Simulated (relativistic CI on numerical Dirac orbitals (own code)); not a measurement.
**Crystal-field levels of Bh4+, 6d3**

Calculated by Dirac-Coulomb-Breit CI, orbitals from a KLI potential per configuration, a model potential for QED, valence Slater integrals scaled by 0.8, one configuration in a parametric crystal field (own radial code).

Field parameters in Wybourne normalisation: Oh B⁴₀ = 21Dq, B⁴₄ = √(5/14) B⁴₀. The field is a parameter set, without covalency.

S is read from ⟨S²⟩ = S(S + 1).

Levels (cm⁻¹, degeneracy): 0 (4), 11325 (4), 14352 (4), 15414 (2), 23782 (2), 28267 (4), 44949 (2), 45862 (4), 46635 (4), 48157 (2), 51233 (2), 53397 (4).

Which field gives this pattern?
A. Oh, 10Dq = 20250 cm⁻¹
B. Oh, 10Dq = 44400 cm⁻¹
C. Oh, 10Dq = 16250 cm⁻¹
D. Oh, 10Dq = 17550 cm⁻¹

B. Oh, 10Dq = 44400 cm⁻¹, ground level with S = 1.37.
